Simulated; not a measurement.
Input (PBE0/def2-QZVPP):
A basis named .json is the Basis Set Exchange file of that set.

Input:
```yaml
crystal:
  periodic: [false, false, false]
  atoms:
    - {symbol: In, position_ang: [0.36842641, 0.01694694, -0.04125405]}
    - {symbol: F, position_ang: [-1.17184601, 1.14857724, -0.90537362]}
    - {symbol: F, position_ang: [-0.83403113, -1.24084394, 1.12997899]}
basis:
  gaussian:
    orbitals: def2-QZVPP.json
hamiltonian:
  xc: {name: PBE0}
total_charge: -1
```

Output:

```
Functional definition: PBE0
integrals: 0.08 GiB planned
866 factors; their error is unknown
mean field: 0.77 GiB planned
mean field evaluation 1: about -10608.6254 eV, gradient 2.2e1 eV
mean field evaluation 2: about -10607.9337 eV, gradient 3.1e1 eV
mean field evaluation 4: about -10609.1838 eV, gradient 7.4e-1 eV
mean field evaluation 8: about -10609.2438 eV, gradient 1.7e-1 eV
mean field evaluation 16: about -10609.2438 eV, gradient 2.6e-5 eV
mean field -10609.24379150 eV, -389.8825181340 hartree, gradient 1.9e-5 eV, S^2 0.000000; 0 other end points of the search recorded, 0 dependent functions left out
reference -10609.24382693 eV, -389.8825194361 hartree; 20, 20 occupied and 176, 176 virtual orbitals, 866 factors
Total energy: -10609.24382693 eV, -389.8825194361 hartree
```
